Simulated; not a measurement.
Ideal-gas functions of C2H4AlN, SMILES `[CH]1=N[CH2][AlH]1` at 800 K and 1 bar, from a frequency run at PBE0-D4/def2-TZVP.

Molar mass 69.04 g/mol, point group Cs (symmetry number 1), electronic degeneracy 1, moments of inertia 43.92, 72.018, 112.817 u Å². Harmonic wavenumbers (cm⁻¹, unscaled): 19, 407, 481, 524, 650, 659, 779, 896, 932, 1136, 1155, 1267, 1437, 1602, 1875, 3070, 3111, 3117.

Use S(trans) = R[1.5 ln M + 2.5 ln T − 1.1517]; rotational temperatures θ = 24.2544 K / I; S(rot) = R[ln(√π/σ · √(T³/θAθBθC)) + 1.5]; for each mode x = 1.438777 ν̃/T, S = R[x/(eˣ − 1) − ln(1 − e⁻ˣ)] and H = RT x/(eˣ − 1); 1 cm⁻¹ = 0.0119627 kJ/mol; R = 8.31446 J/(mol·K).

Task: By hand: the entropy, in J/(mol·K).

Result: Translation 182.2. Rotation: θ = 0.5522, 0.3368, 0.215 K, giving 114.0. Vibration, mode by mode: 36.39, 11.09, 9.77, 9.11, 7.47, 7.37, 6.16, 5.19, 4.93, 3.68, 3.59, 3.06, 2.41, 1.90, 1.29, 0.22, 0.20, 0.20, in all 114.0. Electronic 0.0. Sum 410.2 J/(mol·K).

Task: By hand: H − E and G − E in kJ/mol, counted from the electronic energy.

Result: Zero-point energy ½ × 23117 × 0.0119627 = 138.3; thermal vibration 44.0; translation, rotation and pV give 4 RT = 26.6. H − E = 208.9 kJ/mol, and G − E = 208.9 − 800 × 410.2/1000 = -119.3 kJ/mol.

Vibration gives 28 % of the entropy, 36.4 J/(mol·K) of it from the mode under 150 cm⁻¹: soft modes count most, and the harmonic formula is weakest for them.

Wall times of runs on this molecule (8 atoms): PBE0-D4/def2-TZVP relaxation, 64 s; PBE0-D4/def2-TZVP vibrational analysis, 1.8 min. They ran on 2 threads of Arm Neoverse V1. The hosts were shared, and the program was a development build.
